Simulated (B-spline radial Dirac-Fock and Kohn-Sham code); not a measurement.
## Radiative decay of the M5 hole in Lr⁶⁺

System: Lr⁶⁺, configuration 1s2 2s2 2p6 3s2 3p6 3d10 4s2 4p6 4d10 4f14 5s2 5p6 5d10 5f11 6s2 6p6.

Method: independent-particle radiative and Coulomb Auger rates from relativistic LDA hole-state orbitals, with Dirac-Fock energies. Computed with a radial B-spline solver.

```
 line  multipole  energy (eV)  rate (s⁻¹)  share (%)
  Mζ1         E1       3353.9    1.31e+13       2.45
  Mα2         E1            –    2.26e+13       4.24
  Mα1         E1            –    4.43e+14       83.2
M5-O3         E1       4569.9    3.32e+12      0.623
M5-P3         E1       4873.6    6.43e+11      0.121
M5-O6         E1       4875.0    2.40e+12      0.451
M5-O7         E1       4878.1    4.72e+13       8.86
```

The listed lines hold 100.0 % of the radiative rate. A dash stands for an energy that rests on an unreliable hole state. The radiative width is 0.351 eV in the length form and 0.352 eV in the velocity form; the two differ because the transition energies are not eigenvalue differences of the potential that gave the orbitals.
